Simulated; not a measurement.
Species: Fr65+. Configuration: [Ar] 3d4.

All-electron calculation, Dirac Kohn-Sham, BLYP, spin-unpolarised, spherical densities, finite nucleus; open shells fill j = l - 1/2 first; Fermi nuclear charge, rms radius 5.6951 fm. Program: a radial shooting solver on a logarithmic mesh with Libxc functionals.

Energy parts (eV):
| part | energy |
|---|---|
| total | -541456.13 |
| kinetic | 664044.55 |
| electron-nucleus | -1264493.25 |
| Hartree | 65893.85 |
| exchange-correlation | -6901.27 |

Orbitals (lengths in bohr, moments of r in powers of bohr):
orbital,occ.,eigenvalue (eV),<r>,small-component weight
1s1/2,2,-105961.4,0.01480,1.12e-01
2s1/2,2,-23212.22,0.06115,2.63e-02
2p1/2,2,-22569.49,0.04983,2.64e-02
2p3/2,4,-19628.21,0.05921,2.29e-02
3s1/2,2,-8808.589,0.1529,9.82e-03
3p1/2,2,-8546.592,0.1432,9.74e-03
3p3/2,4,-7801.469,0.1581,8.79e-03
3d3/2,4,-7423.486,0.1353,8.58e-03
3d5/2,0,-7260.626,0.1398,8.34e-03

The highest occupied level is 3d3/2 at -7423.5 eV. The electron density at the nucleus is 4.063e+06 e/bohr^3. The density falls to 0.001 e/bohr^3 at r = 0.51 bohr. Summed over all electrons, <r^2> = 0.3354 bohr^2, which gives a Langevin (diamagnetic) susceptibility term of -0.266 x 10^-6 cm^3/mol. For comparison, the ionisation energy in NIST's Atomic Spectra Database is 7500 eV (theoretical). In exact Kohn-Sham theory the highest level is minus the ionisation energy, but local and semilocal functionals leave it too shallow, through self-interaction and a potential that decays too fast; potentials with the right tail come closer.

Beside tabulated values, note that spin-unpolarised runs miss the spin-polarisation part of the exchange energy of open shells.

Timing: the calculation behind this took 0.09 s on one thread (processor not recorded).
